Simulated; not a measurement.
`[CH3][GeH2][CH2]Cl` + `BO` → `B[O][GeH2][CH3]` + `CCl`  (ligand exchange at a Ge–C bond)

Gas-phase electronic energies from the program, PBE0-D4/def2-TZVP geometries. CBS: MP2 limit from def2 TZ/QZ plus the TZ coupled-cluster correction, frozen cores. This one scheme is used for every species. Functionals use def2-TZVPP. B3LYP here is the variant with VWN-RPA as its local correlation; programs differ in this. For Ge outer-core shells are correlated without core-valence functions, which leaves a few kJ/mol of doubt a bond. Scalar relativity is left out up to krypton. Each species was taken in one conformer, which may not be the lowest.

```csv
level,ΔE (kcal/mol),difference from CCSD(T)/CBS
PBE-D4,-9.9,1.0
PBE0-D4,-10.3,0.6
B3LYP-D4,-12.1,-1.2
ωB97M-V,-11.3,-0.4
PBE,-10.3,0.6
r2SCAN,-11.8,-0.9
B3LYP,-12.8,-1.9
HF/def2-TZVPP,-15.9,-5.0
MP2/def2-TZVPP,-11.1,-0.2
SCS-MP2/def2-TZVPP,-12.4,-1.5
CCSD(T)/def2-TZVPP,-11.5,-0.6
HF/def2-QZVPP,-16.3,-5.4
SCS-MP2/def2-QZVPP,-12.3,-1.4
HF/CBS(def2),-16.4,-5.5
MP2/CBS(def2),-10.5,0.4
CCSD/CBS(def2),-11.3,-0.4
CCSD(T)/CBS,-10.9,0
```

Largest T1 diagnostic among the species: 0.014.

In def2-TZVPP, CCSD(T) changes the Hartree–Fock value by +4.4 kcal/mol (the triples alone add +0.4 kcal/mol) and MP2 changes it by +4.8 kcal/mol.

CCSD(T)/CBS has its own doubt, a few kJ/mol and more with outer-core shells, so smaller differences from it don't rank the levels.

Wall-clock times of runs on species here (5 to 11 atoms): PBE-D4/def2-TZVPP single point (4 runs), 0.75 to 3.8 s each; CCSD(T)/def2-TZVPP single point (4 runs), 2.5 s to 3.2 min each. They ran on 2 to 4 threads of Arm Neoverse V1 (where recorded). Some hosts were shared with other jobs. The program was a development build.
